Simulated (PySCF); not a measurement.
Species: AlMe2(k2-BH4), C2H10AlB.
Structure used (PBE0-D3(BJ)/def2-SVP), in Å, numbered top down from 1:
```
atom  x, y, z in Å
Al1    0.1267   -0.0981    0.0927
C2    -0.3606   -0.6567    1.8932
H3    -0.4447   -1.7555    1.9521
H4    -1.3243   -0.2317    2.2145
H5     0.4031   -0.3607    2.6318
C6     1.7674   -0.5246   -0.8658
H7     1.7727   -0.1238   -1.8912
H8     1.9129   -1.6163   -0.9291
H9     2.6501   -0.1199   -0.3424
B10   -1.3437    1.1203   -0.9699
H11   -2.3809    1.4204   -0.4254
H12   -1.1225    1.4959   -2.0979
H13   -1.2842   -0.1615   -0.9848
H14   -0.3912    1.5682   -0.2346
```

The closed-shell ground state was solved at several levels (PySCF, density fitting, gas phase, non-relativistic).

```tsv
level	basis functions	total energy (Eh)	HOMO (eV)	LUMO (eV)	gap (eV)	dipole (D)
PBE0/pcSseg-1 (pcSseg-2 on Al)	144	-349.2630	-8.10	-0.41	7.69	2.00
B3LYP/pcSseg-1 (pcSseg-2 on Al)	144	-349.5626	-7.87	-0.58	7.29	2.00
CAM-B3LYP/def2-SVPD	164	-349.3010	-9.49	0.29	9.78	2.01
```

(1) What might PBE/pcSseg-1 (pcSseg-2 on Al) (144 basis functions) give for the same quantities?

(2) Over all these levels, which gives the widest orbital gap and which the narrowest?

(3) In the pcSseg-1 (pcSseg-2 on Al) basis, how does the gap go with the fixed share of exact exchange?

(4) How far do the dipole and the HOMO energy spread over the levels?

## Answers

(1) Total energy -349.2101 Eh, HOMO -6.80 eV, LUMO -1.22 eV, gap 5.58 eV, dipole 2.01 D.

(2) CAM-B3LYP/def2-SVPD (range-separated hybrid) has the widest, 9.78 eV, and PBE/pcSseg-1 (pcSseg-2 on Al) (GGA) the narrowest, 5.58 eV. Functional and basis both differ between the two, so the spread mixes both effects.

(3) PBE (0 %) 5.58 eV; B3LYP (20 %) 7.29 eV; PBE0 (25 %) 7.69 eV. Each rise in the share widens the gap here.

(4) The dipole runs from 2.00 to 2.01 D (mean 2.00 D) and the HOMO from -9.49 to -6.80 eV.

Wall-clock times with 14 atoms in the input: B3LYP/pcSseg-1 Al:pcSseg-2 NMR shielding, 9.3 s; PBE/pcSseg-1 Al:pcSseg-2 NMR shielding, 15 s; PBE0/pcSseg-1 Al:pcSseg-2 NMR shielding, 16 s; TDDFT CAM-B3LYP/def2-SVPD, 24 s. They ran on one thread of Arm Neoverse V1. The times give a sense of scale, and aren't a controlled comparison. The hosts were shared, so the times are rough.
